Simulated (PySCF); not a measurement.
Heteroatom series: benzo-fused heterole. Isolated molecules, 0 K electronic values unless said otherwise. Strings in code marks are SMILES.

The brightest of the four lowest singlets (TDA) from two functionals at the same geometries (PBE0-D3(BJ)/def2-SVP), both in PySCF: PBE-D3(BJ)/def2-TZVP and PBE0-D3(BJ)/def2-TZVP. Excitations are Tamm–Dancoff values on a coarser integration grid. The basis has no diffuse functions, so Rydberg states are missing or too high.

```json
[
 {"species": "E = O (`c1cc2c(cco2)cc1`)", "PBE-D3(BJ)/def2-TZVP (eV)": "6.09"},
 {"species": "E = [Se] (`c1ccc2[se]ccc2c1`)", "PBE-D3(BJ)/def2-TZVP (eV)": "4.20"},
 {"species": "E = [NH] (`c1ccc2[nH]ccc2c1`)", "PBE-D3(BJ)/def2-TZVP (eV)": "4.56"},
 {"species": "E = C (`C1Cc2ccccc2C=1`)", "PBE-D3(BJ)/def2-TZVP (eV)": "5.37"},
 {"species": "E = [SiH2] (`c1cccc2[SiH2]C=Cc12`)", "PBE-D3(BJ)/def2-TZVP (eV)": "5.32"},
 {"species": "E = [GeH2] (`[CH]1=Cc2cccc[c]2[GeH2]1`)", "PBE-D3(BJ)/def2-TZVP (eV)": "5.36"},
 {"species": "E = [SnH2] (`[CH]1=Cc2cccc[c]2[SnH2]1`)", "PBE-D3(BJ)/def2-TZVP (eV)": "4.26"},
 {"species": "E = S(=O)(=O) (`c1cccc2c1S(C=C2)(=O)=O`)", "PBE-D3(BJ)/def2-TZVP (eV)": "4.72"},
 {"species": "E = C(=C) (`C=C1C=Cc2ccccc21`)", "PBE-D3(BJ)/def2-TZVP (eV)": "5.07"},
 {"species": "E = [Si](F)(F) (`F[Si]1(F)C=Cc2ccccc21`)", "PBE-D3(BJ)/def2-TZVP (eV)": "5.34"}
]
```

Task: What does PBE0-D3(BJ)/def2-TZVP give for each?

Result: 
- E = O (`c1cc2c(cco2)cc1`): 6.39
- E = [Se] (`c1ccc2[se]ccc2c1`): 4.61
- E = [NH] (`c1ccc2[nH]ccc2c1`): 6.40
- E = C (`C1Cc2ccccc2C=1`): 5.23
- E = [SiH2] (`c1cccc2[SiH2]C=Cc12`): 5.96
- E = [GeH2] (`[CH]1=Cc2cccc[c]2[GeH2]1`): 6.00
- E = [SnH2] (`[CH]1=Cc2cccc[c]2[SnH2]1`): 4.59
- E = S(=O)(=O) (`c1cccc2c1S(C=C2)(=O)=O`): 5.59
- E = C(=C) (`C=C1C=Cc2ccccc21`): 5.64
- E = [Si](F)(F) (`F[Si]1(F)C=Cc2ccccc21`): 6.02
Over these rows, drawn at random from the members with no instability flagged (it was tested for open shells, ions and some series alone), PBE minus PBE0-D3(BJ): mean -0.61 eV, from -1.84 eV to +0.14 eV.
